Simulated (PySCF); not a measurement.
# A series of related compounds

GIAO PBE0/pcSseg-1 with x2c-TZVPall-2c (s decontracted) on the heavy atoms, X2C, PBE0-D3(BJ)/def2-SVP geometries, gas phase, PySCF. M is the heaviest atom of each compound, L the lightest kind of atom bonded to it; the spin change is spin–orbit less spin-free X2C; one conformer each, equivalent atoms averaged; a dash stands where the basis or a missing run makes a value unusable.

Known, with spin–orbit coupling:
```json
{"compound": "In(NHMe2)H3", "M": "In", "σ(M), ppm": "3694", "δ(M), ppm (reference)": "286 (InCl4-)", "L": "H", "σ(L), ppm": "24.22", "spin change at L, ppm": "-2.13", "size of Vzz(M), au": "4.82"}
```

Task: Fill in the table for: In(SMe2)H3.

Result: 
```tsv
compound	M	σ(M), ppm	δ(M), ppm (reference)	L	σ(L), ppm	spin change at L, ppm	size of Vzz(M), au
In(SMe2)H3	In	3669	311 (InCl4-)	H	24.08	-2.22	5.28
```

Timing: 4 timed runs behind this (inputs of 13 to 14 atoms) took 45 s to 2.8 min of wall time each, on one thread of Arm Neoverse V1. The hosts were shared, so the times are rough.
